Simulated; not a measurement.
Nudged elastic band run: C₂H₈N₂Si

Input file:

```yaml
crystal:
  periodic: [false, false, false]
  atoms:
    - { symbol: C, position_ang: [-1.154209, 1.314813, 0.143701] }
    - { symbol: Si, position_ang: [0.22324, 0.059289, 0.051538] }
    - { symbol: "N", position_ang: [1.623402, 0.700877, 0.807366] }
    - { symbol: C, position_ang: [-0.210427, -1.72499, -0.197013] }
    - { symbol: "N", position_ang: [0.497267, -0.972892, -1.272482] }
    - { symbol: H, position_ang: [-1.438414, 1.515686, 1.189142] }
    - { symbol: H, position_ang: [-0.854101, 2.270926, -0.312607] }
    - { symbol: H, position_ang: [-2.045642, 0.941601, -0.380953] }
    - { symbol: H, position_ang: [2.491873, 0.178969, 0.799369] }
    - { symbol: H, position_ang: [1.557377, 1.323305, 1.603317] }
    - { symbol: H, position_ang: [-1.267896, -1.985207, -0.381136] }
    - { symbol: H, position_ang: [0.343538, -2.583743, 0.214725] }
    - { symbol: H, position_ang: [0.254291, -1.073434, -2.250266] }
basis:
  gaussian: { orbitals: def2-SVP }
hamiltonian:
  xc: pbe0
neb:
  order_check: false
  images: 5
  f_tol: 0.05
  max_iterations: 60
  final_atoms:
    - { symbol: C, position_ang: [-1.01803419, 1.37239009, 0.00727313] }
    - { symbol: Si, position_ang: [0.06281151, -0.1099375, 0.42092369] }
    - { symbol: "N", position_ang: [1.43829741, 0.53261876, 1.20496759] }
    - { symbol: C, position_ang: [-0.14795641, -1.79372205, 0.16519905] }
    - { symbol: "N", position_ang: [0.10103549, -1.19836319, -1.19173838] }
    - { symbol: H, position_ang: [-1.45329172, 1.7956826, 0.92677012] }
    - { symbol: H, position_ang: [-0.45311109, 2.17631551, -0.49288489] }
    - { symbol: H, position_ang: [-1.84985617, 1.07374761, -0.64748709] }
    - { symbol: H, position_ang: [2.14875924, -0.07997424, 1.58581136] }
    - { symbol: H, position_ang: [1.6525119, 1.51757832, 1.29731912] }
    - { symbol: H, position_ang: [-0.75677533, -2.68746013, 0.28656773] }
    - { symbol: H, position_ang: [0.95645643, -1.49122457, -1.66883966] }
    - { symbol: H, position_ang: [-0.66054807, -1.1424512, -1.87918079] }
  initial_path:
    images:
      - { positions_ang: [[-1.154209, 1.314813, 0.143701], [0.22324, 0.059289, 0.051538], [1.623402, 0.700877, 0.807366], [-0.210427, -1.72499, -0.197013], [0.497267, -0.972892, -1.272482], [-1.438414, 1.515686, 1.189142], [-0.854101, 2.270926, -0.312607], [-2.045642, 0.941601, -0.380953], [2.491873, 0.178969, 0.799369], [1.557377, 1.323305, 1.603317], [-1.267896, -1.985207, -0.381136], [0.343538, -2.583743, 0.214725], [0.254291, -1.073434, -2.250266]] }
      - { positions_ang: [[-1.16674055, 1.28449462, 0.13070938], [0.12566157, 0.0267028, 0.22305059], [1.55555396, 0.62570905, 0.89468351], [-0.18178508, -1.7293608, -0.15800081], [0.51204844, -0.90850921, -1.13373579], [-1.44177713, 1.66413668, 1.10036093], [-0.845782, 2.14386025, -0.45064231], [-2.0823984, 0.91778533, -0.33599653], [2.31550584, 0.00972947, 1.01618293], [1.69101139, 1.12611414, 1.1551058], [-1.23653649, -2.00781685, -0.39797521], [0.61746182, -2.33102394, 0.0275798], [0.15807564, -0.85662154, -2.05662128]] }
      - { positions_ang: [[-1.1792721, 1.25417624, 0.11771776], [0.02808314, -0.0058834, 0.39456319], [1.48770591, 0.55054109, 0.98200102], [-0.15314317, -1.7337316, -0.11898862], [0.52682988, -0.84412641, -0.99498959], [-1.44514025, 1.81258735, 1.01157986], [-0.837463, 2.01679449, -0.58867762], [-2.11915481, 0.89396966, -0.29104007], [2.13913867, -0.15951006, 1.23299686], [1.82464578, 0.92892329, 0.70689459], [-1.20517699, -2.03042669, -0.41481441], [0.89138565, -2.07830488, -0.15956541], [0.06186028, -0.63980909, -1.86297656]] }
      - { positions_ang: [[-1.19180364, 1.22385787, 0.10472614], [-0.06949529, -0.03846961, 0.56607578], [1.41985787, 0.47537314, 1.06931853], [-0.12450125, -1.7381024, -0.07997643], [0.54161132, -0.77974362, -0.85624338], [-1.44850338, 1.96103803, 0.92279879], [-0.829144, 1.88972874, -0.72671294], [-2.15591121, 0.87015399, -0.2460836], [1.96277151, -0.32874959, 1.44981079], [1.95828018, 0.73173243, 0.25868339], [-1.17381748, -2.05303654, -0.43165362], [1.16530947, -1.82558582, -0.34671061], [-0.03435508, -0.42299663, -1.66933184]] }
      - { positions_ang: [[-1.13388049, 1.27336861, 0.0722418], [-0.02539303, -0.06229224, 0.51769175], [1.42600438, 0.49445501, 1.11453488], [-0.13231964, -1.75664228, 0.00174873], [0.39475271, -0.91928348, -0.96807505], [-1.45009949, 1.90591955, 0.92412257], [-0.7037997, 1.98525766, -0.64877025], [-2.05389286, 0.93801853, -0.37988476], [2.02476742, -0.24582447, 1.49514432], [1.85635742, 0.99368106, 0.6048953], [-1.03480343, -2.26451107, -0.1922465], [1.09569179, -1.71413207, -0.7874203], [-0.24308607, -0.66281482, -1.73928149]] }
      - { positions_ang: [[-1.07595734, 1.32287935, 0.03975747], [0.01870924, -0.08611487, 0.46930772], [1.4321509, 0.51353688, 1.15975123], [-0.14013802, -1.77518216, 0.08347389], [0.2478941, -1.05882333, -1.07990671], [-1.45169561, 1.85080108, 0.92544634], [-0.57845539, 2.08078659, -0.57082757], [-1.95187452, 1.00588307, -0.51368593], [2.08676333, -0.16289936, 1.54047784], [1.75443466, 1.25562969, 0.95110721], [-0.89578938, -2.4759856, 0.04716062], [1.02607411, -1.60267832, -1.22812998], [-0.45181707, -0.90263301, -1.80923114]] }
      - { positions_ang: [[-1.01803419, 1.37239009, 0.00727313], [0.06281151, -0.1099375, 0.42092369], [1.43829741, 0.53261876, 1.20496759], [-0.14795641, -1.79372205, 0.16519905], [0.10103549, -1.19836319, -1.19173838], [-1.45329172, 1.7956826, 0.92677012], [-0.45311109, 2.17631551, -0.49288489], [-1.84985617, 1.07374761, -0.64748709], [2.14875924, -0.07997424, 1.58581136], [1.6525119, 1.51757832, 1.29731912], [-0.75677533, -2.68746013, 0.28656773], [0.95645643, -1.49122457, -1.66883966], [-0.66054807, -1.1424512, -1.87918079]] }
```

Command:

```bash
$ dft run input.yaml --threads 2 --pin off --max-ram 3072MiB --backend cpu --events-out ev --progress --plain --runs-dir out
```

Output, in part (warnings, iteration lines, the closing report on the highest movable image, with atoms numbered from 0):

```
NEB end point (image 0): max|allowed force component| = 1.573e-2 eV/Å (the criterion of neb.relax_end_points is 1.000e-2)
NEB end point (image 6): max|allowed force component| = 1.276e-2 eV/Å (the criterion of neb.relax_end_points is 1.000e-2)
NEB iter   1: max|band force component| = 8.897e1 eV/Å  barrier→ = 16.4741 eV  barrier← = 14.8600 eV  Δτ_max = 0.1987 Å  (183 SCF iters)
NEB iter   2: max|band force component| = 1.732e1 eV/Å  barrier→ = 3.7770 eV  barrier← = 2.1629 eV  Δτ_max = 0.2000 Å  (146 SCF iters)
NEB iter   3: max|band force component| = 9.663e0 eV/Å  barrier→ = 2.7445 eV  barrier← = 1.1304 eV  Δτ_max = 0.2000 Å  (141 SCF iters)
NEB iter   4: max|band force component| = 4.443e0 eV/Å  barrier→ = 2.3103 eV  barrier← = 0.6962 eV  Δτ_max = 0.1998 Å  (143 SCF iters)
NEB iter   5: max|band force component| = 2.219e0 eV/Å  barrier→ = 2.1457 eV  barrier← = 0.5316 eV  Δτ_max = 0.1977 Å  (138 SCF iters)
NEB iter   6: max|band force component| = 7.994e-1 eV/Å  barrier→ = 2.1175 eV  barrier← = 0.5034 eV  Δτ_max = 0.1996 Å  (137 SCF iters)
NEB iter   7: max|band force component| = 5.468e-1 eV/Å  barrier→ = 2.0783 eV  barrier← = 0.4642 eV  Δτ_max = 0.1990 Å  (137 SCF iters)
NEB iter   8: max|band force component| = 6.448e-1 eV/Å  barrier→ = 2.0470 eV  barrier← = 0.4329 eV  Δτ_max = 0.1001 Å  (133 SCF iters)
NEB iter   9: max|band force component| = 1.011e0 eV/Å  barrier→ = 2.0168 eV  barrier← = 0.4027 eV  CI = image 4  Δτ_max = 0.0987 Å  (129 SCF iters)
NEB iter  10: max|band force component| = 1.896e0 eV/Å  barrier→ = 2.2604 eV  barrier← = 0.6463 eV  CI = image 4  Δτ_max = 0.0500 Å  (137 SCF iters)
NEB iter  11: max|band force component| = 2.016e0 eV/Å  barrier→ = 2.3223 eV  barrier← = 0.7082 eV  CI = image 4  Δτ_max = 0.1004 Å  (129 SCF iters)
NEB iter  12: max|band force component| = 1.894e0 eV/Å  barrier→ = 2.3714 eV  barrier← = 0.7573 eV  CI = image 4  Δτ_max = 0.2000 Å  (128 SCF iters)
NEB iter  13: max|band force component| = 1.731e0 eV/Å  barrier→ = 2.4328 eV  barrier← = 0.8187 eV  CI = image 4  Δτ_max = 0.1996 Å  (135 SCF iters)
NEB iter  14: max|band force component| = 1.410e0 eV/Å  barrier→ = 2.5433 eV  barrier← = 0.9292 eV  CI = image 4  Δτ_max = 0.1993 Å  (135 SCF iters)
NEB iter  15: max|band force component| = 1.046e0 eV/Å  barrier→ = 2.6549 eV  barrier← = 1.0408 eV  CI = image 4  Δτ_max = 0.2000 Å  (132 SCF iters)
NEB iter  16: max|band force component| = 9.773e-1 eV/Å  barrier→ = 2.7186 eV  barrier← = 1.1045 eV  CI = image 4  Δτ_max = 0.1987 Å  (132 SCF iters)
NEB iter  17: max|band force component| = 7.110e-1 eV/Å  barrier→ = 2.6888 eV  barrier← = 1.0747 eV  CI = image 4  Δτ_max = 0.2000 Å  (136 SCF iters)
NEB iter  18: max|band force component| = 6.554e-1 eV/Å  barrier→ = 2.7120 eV  barrier← = 1.0979 eV  CI = image 4  Δτ_max = 0.0640 Å  (135 SCF iters)
NEB iter  19: max|band force component| = 5.433e-1 eV/Å  barrier→ = 2.6905 eV  barrier← = 1.0764 eV  CI = image 4  Δτ_max = 0.0663 Å  (130 SCF iters)
NEB iter  20: max|band force component| = 2.285e-1 eV/Å  barrier→ = 2.6788 eV  barrier← = 1.0647 eV  CI = image 4  Δτ_max = 0.0413 Å  (124 SCF iters)
NEB iter  21: max|band force component| = 1.134e-1 eV/Å  barrier→ = 2.6743 eV  barrier← = 1.0602 eV  CI = image 4  Δτ_max = 0.0227 Å  (122 SCF iters)
NEB iter  22: max|band force component| = 4.825e-2 eV/Å  barrier→ = 2.6730 eV  barrier← = 1.0589 eV  CI = image 4  Δτ_max = 0.0000 Å  (263 SCF iters)
Total energy: -13043.91543488 eV, -479.3550507485 hartree
Atom 0 at    -1.103030     1.271997     0.032276 Å, force    -0.004598     0.003875     0.008395 eV/Å
Atom 1 at     0.175491    -0.066814     0.257433 Å, force     0.035660    -0.011768    -0.015191 eV/Å
Atom 2 at     1.494931     0.519069     1.171212 Å, force    -0.027772    -0.005937    -0.030548 eV/Å
Atom 3 at    -0.155418    -1.839223     0.207709 Å, force     0.009133    -0.000470     0.020761 eV/Å
Atom 4 at     0.463817    -0.923942    -1.301801 Å, force    -0.029499     0.013132     0.010992 eV/Å
Atom 5 at    -1.509941     1.584383     1.006044 Å, force    -0.005201     0.005282    -0.002613 eV/Å
Atom 6 at    -0.673498     2.164755    -0.449848 Å, force     0.000946    -0.000428    -0.002160 eV/Å
Atom 7 at    -1.938436     0.917215    -0.589121 Å, force     0.002158    -0.002576    -0.003216 eV/Å
Atom 8 at     2.220871    -0.123462     1.465956 Å, force     0.000747     0.004659     0.007610 eV/Å
Atom 9 at     1.830991     1.471054     1.091475 Å, force     0.006227    -0.005498     0.014496 eV/Å
Atom 10 at    -1.198196    -2.121646    -0.016361 Å, force    -0.009706     0.001180     0.001943 eV/Å
Atom 11 at     0.684182    -1.989050    -0.848855 Å, force     0.011643    -0.006946    -0.013046 eV/Å
Atom 12 at    -0.271466    -0.899136    -2.011420 Å, force     0.010260     0.005494     0.002576 eV/Å
Dipole moment:    -0.116871     0.536729    -0.144658 e Å
```

It converged. Neighbouring images differ by up to 1.6 eV, so the band resolves the path poorly. A vibrational analysis at the climbing image gives one clearly imaginary mode, 1205i cm⁻¹: a first-order saddle point. The orbitals stay closed-shell, which can raise the energy where a bond breaks towards radicals; this wasn't checked here.

Final band (atoms are numbered from 1 in the order of the input):

```tsv
image	path coordinate (Å)	energy (eV)	C4–H12 (Å)	N5–H12 (Å)
0	0.00	0.00	1.10	2.20
1	0.66	0.01	1.10	2.20
2	1.32	0.06	1.10	2.17
3	1.98	1.05	1.08	1.79
4	2.64	2.67	1.36	1.18
5	3.55	1.75	2.10	1.01
6	4.46	1.61	2.16	1.02
```

The run took 3.1 min on 2 threads of Intel(R) Xeon(R) 6975P-C (Granite Rapids), on a shared host, peak memory 0.28 GiB.
